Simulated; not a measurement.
Nudged elastic band run: C2H5FOSeSi

Input:

```yaml
crystal:
  periodic: [false, false, false]
  atoms:
    - { symbol: C, position_ang: [-0.212447, -1.287855, -1.4315] }
    - { symbol: Se, position_ang: [-0.81334, -1.815995, 0.359598] }
    - { symbol: Si, position_ang: [-0.36288, 0.110296, 1.406774] }
    - { symbol: O, position_ang: [-0.678829, 1.572328, 0.582046] }
    - { symbol: C, position_ang: [0.71916, 1.429816, 0.731852] }
    - { symbol: F, position_ang: [1.36232, 1.250351, -0.452643] }
    - { symbol: H, position_ang: [-0.634543, -0.310507, -1.691045] }
    - { symbol: H, position_ang: [-0.59357, -2.058345, -2.113289] }
    - { symbol: H, position_ang: [0.881599, -1.250479, -1.468325] }
    - { symbol: H, position_ang: [-0.800227, 0.043363, 2.823084] }
    - { symbol: H, position_ang: [1.198056, 2.260128, 1.273948] }
basis:
  gaussian: { orbitals: def2-SVP }
hamiltonian:
  xc: pbe0
neb:
  order_check: false
  images: 5
  f_tol: 0.05
  max_iterations: 60
  initial_path: idpp
  final_atoms:
    - { symbol: C, position_ang: [-0.74605908, -1.8454581, -1.38660477] }
    - { symbol: Se, position_ang: [0.92424402, -1.00408585, -0.79480268] }
    - { symbol: Si, position_ang: [0.03438717, 0.45453962, 0.65726122] }
    - { symbol: O, position_ang: [0.04462814, 2.13587765, 0.34146471] }
    - { symbol: C, position_ang: [1.01640566, 1.85516705, 1.31832777] }
    - { symbol: F, position_ang: [2.28538338, 2.05703345, 0.89024274] }
    - { symbol: H, position_ang: [-1.3938046, -2.07631275, -0.53106419] }
    - { symbol: H, position_ang: [-0.45475494, -2.78282773, -1.87786076] }
    - { symbol: H, position_ang: [-1.26893313, -1.2015007, -2.10415234] }
    - { symbol: H, position_ang: [-1.24325292, -0.0359404, 1.2363293] }
    - { symbol: H, position_ang: [0.86705529, 2.38660876, 2.271359] }
```

Command:

```bash
$ dft run input.yaml --threads 2 --pin off --max-ram 3072MiB --backend cpu --events-out ev --progress --plain --runs-dir out
```

Output, in part (warnings, iteration lines, the closing report on the highest movable image, with atoms numbered from 0):

```
NEB end point (image 0): max|allowed force component| = 8.448e-3 eV/Å (the criterion of neb.relax_end_points is 1.000e-2)
NEB end point (image 6): max|allowed force component| = 5.719e-3 eV/Å (the criterion of neb.relax_end_points is 1.000e-2)
NEB iter   1: max|band force component| = 9.943e-1 eV/Å  barrier→ = 0.5128 eV  barrier← = 0.4047 eV  Δτ_max = 0.1996 Å  (192 SCF iters)
NEB iter   2: max|band force component| = 4.980e-1 eV/Å  barrier→ = 0.2665 eV  barrier← = 0.1584 eV  CI = image 3  Δτ_max = 0.1413 Å  (165 SCF iters)
NEB iter   3: max|band force component| = 2.108e-1 eV/Å  barrier→ = 0.2300 eV  barrier← = 0.1219 eV  CI = image 3  Δτ_max = 0.2000 Å  (146 SCF iters)
NEB iter   4: max|band force component| = 1.345e-1 eV/Å  barrier→ = 0.1951 eV  barrier← = 0.0870 eV  CI = image 3  Δτ_max = 0.1993 Å  (145 SCF iters)
NEB iter   5: max|band force component| = 7.814e-2 eV/Å  barrier→ = 0.1791 eV  barrier← = 0.0709 eV  CI = image 3  Δτ_max = 0.1992 Å  (141 SCF iters)
NEB iter   6: max|band force component| = 9.193e-2 eV/Å  barrier→ = 0.1706 eV  barrier← = 0.0625 eV  CI = image 3  Δτ_max = 0.1000 Å  (144 SCF iters)
NEB iter   7: max|band force component| = 7.243e-2 eV/Å  barrier→ = 0.1685 eV  barrier← = 0.0604 eV  CI = image 3  Δτ_max = 0.0807 Å  (145 SCF iters)
NEB iter   8: max|band force component| = 4.109e-2 eV/Å  barrier→ = 0.1685 eV  barrier← = 0.0604 eV  CI = image 3  Δτ_max = 0.0000 Å  (289 SCF iters)
Total energy: -80112.48174955 eV, -2944.0794021057 hartree
Atom 0 at    -1.064412    -1.359024    -1.315984 Å, force     0.027418    -0.010177    -0.005805 eV/Å
Atom 1 at    -0.009572    -1.814615     0.279648 Å, force    -0.032998     0.026272    -0.002095 eV/Å
Atom 2 at    -0.013939     0.269606     1.132860 Å, force     0.021077    -0.030745     0.009479 eV/Å
Atom 3 at     0.370850     1.509732     0.010849 Å, force     0.002985    -0.000441    -0.011232 eV/Å
Atom 4 at     1.438088     1.382399     0.908972 Å, force    -0.017581     0.018095     0.008842 eV/Å
Atom 5 at     2.573446     0.928078     0.340573 Å, force    -0.000872    -0.008713    -0.005353 eV/Å
Atom 6 at    -2.113924    -1.170568    -1.058804 Å, force    -0.001962    -0.004851     0.018585 eV/Å
Atom 7 at    -0.999009    -2.235082    -1.973827 Å, force    -0.000959     0.000626    -0.011300 eV/Å
Atom 8 at    -0.619223    -0.488127    -1.812739 Å, force    -0.002587     0.000586    -0.005819 eV/Å
Atom 9 at    -1.150498     0.627272     2.019663 Å, force     0.002892     0.006428     0.001261 eV/Å
Atom 10 at     1.653492     2.293430     1.489289 Å, force     0.002589     0.002920     0.003437 eV/Å
Dipole moment:    -0.398060    -0.097675     0.131313 e Å
```

It converged. A vibrational analysis at the climbing image gives one clearly imaginary mode, 42i cm⁻¹: a first-order saddle point.

Final band (atoms are numbered from 1 in the order of the input):

| image | path coordinate (Å) | energy (kcal/mol) | dihedral C1–Se2–Si3–O4 (°) |
| --- | --- | --- | --- |
| 0 | 0.00 | 0.0 | 39 |
| 1 | 1.33 | 0.4 | 24 |
| 2 | 2.65 | 2.8 | -11 |
| 3 | 3.98 | 3.9 | -47 |
| 4 | 4.80 | 3.6 | -67 |
| 5 | 5.63 | 2.9 | -88 |
| 6 | 6.45 | 2.5 | -111 |

The run took 120 s on 2 threads of Intel(R) Xeon(R) 6975P-C (Granite Rapids) (shared host), peak memory 0.38 GiB.
